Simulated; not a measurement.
Sg I, configuration [Rn] 5f14 6d4 7s2 (the NIST ground configuration). Method: Dirac Kohn-Sham, Wu-Cohen GGA, spin-unpolarised, spherical densities, finite nucleus; open shells are shared between the two j in proportion to 2j + 1; Fermi nuclear charge, rms radius 5.97 fm (estimated from 0.836 A^(1/3) + 0.57 fm); computed with a radial shooting solver on a logarithmic mesh with Libxc functionals.

Unscreened Slater integrals over Kohn-Sham orbitals (cm^-1). Large and small components are both included. Empty in this configuration: 7p1/2.

\begin{tabular}{lr}
integral & value \\ \hline
F0(6d5/2,6d5/2) & 81570 \\
F2(6d5/2,6d5/2) & 41237 \\
F4(6d5/2,6d5/2) & 26790 \\
F0(6d5/2,6d3/2) & 85387 \\
F2(6d5/2,6d3/2) & 43204 \\
G2(6d5/2,6d3/2) & 42993 \\
G4(6d5/2,6d3/2) & 28029 \\
F0(6d5/2,7s1/2) & 71872 \\
G2(6d5/2,7s1/2) & 29619 \\
F0(6d5/2,5f7/2) & 106230 \\
F2(6d5/2,5f7/2) & 27793 \\
F4(6d5/2,5f7/2) & 13327 \\
G1(6d5/2,5f7/2) & 10939 \\
G3(6d5/2,5f7/2) & 8959.9 \\
G5(6d5/2,5f7/2) & 6968.0 \\
F0(6d5/2,7p1/2) & 58894 \\
G3(6d5/2,7p1/2) & 15070 \\
F0(6d3/2,6d3/2) & 89771 \\
F2(6d3/2,6d3/2) & 45899 \\
F0(6d3/2,7s1/2) & 74190 \\
G2(6d3/2,7s1/2) & 27421 \\
F0(6d3/2,5f7/2) & 115210 \\
F2(6d3/2,5f7/2) & 33031 \\
G3(6d3/2,5f7/2) & 11630 \\
G5(6d3/2,5f7/2) & 8974.9 \\
F0(6d3/2,7p1/2) & 60133 \\
G1(6d3/2,7p1/2) & 19633 \\
F0(7s1/2,7s1/2) & 66349 \\
F0(7s1/2,5f7/2) & 85074 \\
G3(7s1/2,5f7/2) & 3584.1 \\
F0(7s1/2,7p1/2) & 56174 \\
G1(7s1/2,7p1/2) & 34973 \\
F0(5f7/2,5f7/2) & 226850 \\
F2(5f7/2,5f7/2) & 113890 \\
F4(5f7/2,5f7/2) & 75099 \\
F6(5f7/2,5f7/2) & 55461 \\
F0(5f7/2,7p1/2) & 65507 \\
G4(5f7/2,7p1/2) & 1759.8 \\
F0(7p1/2,7p1/2) & 49749 \\
\end{tabular}

Cost: the calculation behind this took 0.31 s (wall time) on one thread (processor not recorded).
